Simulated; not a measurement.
Nd IV, configuration [Xe] 4f2 6p1 (not the ground configuration). Calculated with a radial shooting solver on a logarithmic mesh with Libxc functionals: non-relativistic Kohn-Sham, RPBE, spin-polarised, spherical densities, point nucleus; open shells are filled with parallel spins first (spin-orbit coupling, left out, can overturn this in heavy ions); relativity is left out, which matters for an element this heavy.

Unscreened Slater integrals over Kohn-Sham orbitals (eV). They are taken over the spin-up orbitals. Empty in this configuration: 5d.

integral     value
F0(6p,6p)   6.5947
F2(6p,6p)   3.6766
F0(6p,4f)   8.6204
F2(6p,4f)   1.3139
G2(6p,4f)  0.34024
G4(6p,4f)  0.31633
F0(6p,5p)   8.1392
F2(6p,5p)   2.3325
G0(6p,5p)  0.44080
G2(6p,5p)  0.61492
F0(6p,5s)   8.2314
G1(6p,5s)  0.67040
F0(6p,5d)   7.8343
F2(6p,5d)   2.9117
G1(6p,5d)   1.1812
G3(6p,5d)   1.0466
F0(4f,4f)   28.908
F2(4f,4f)   13.954
F4(4f,4f)   8.7983
F6(4f,4f)   6.3420
F0(4f,5p)   18.302
F2(4f,5p)   6.3632
G2(4f,5p)   3.0244
G4(4f,5p)   2.4230
F0(4f,5s)   19.659
G3(4f,5s)   3.2873
F0(4f,5d)   14.858
F2(4f,5d)   4.1506
F4(4f,5d)   2.0900
G1(4f,5d)   1.7834
G3(4f,5d)   1.5519
G5(4f,5d)   1.2125
F0(5p,5p)   15.245
F2(5p,5p)   8.2965
F0(5p,5s)   15.909
G1(5p,5s)   10.984
F0(5p,5d)   13.168
F2(5p,5d)   6.7191
G1(5p,5d)   8.1351
G3(5p,5d)   5.0885
F0(5s,5s)   16.695
F0(5s,5d)   13.553
G2(5s,5d)   5.7672
F0(5d,5d)   11.826
F2(5d,5d)   6.2841
F4(5d,5d)   4.2206

Derived for the open shells (J is the average intra-shell exchange parameter used in DFT+U). 4f: F4/F2 = 0.631, F6/F2 = 0.454, J = (286 F2 + 195 F4 + 250 F6)/6435 = 1.133 eV. 6p: J = F2/5 = 0.7353 eV.

Run time: the calculation behind this needed 0.25 s of wall time on one thread (processor not recorded).
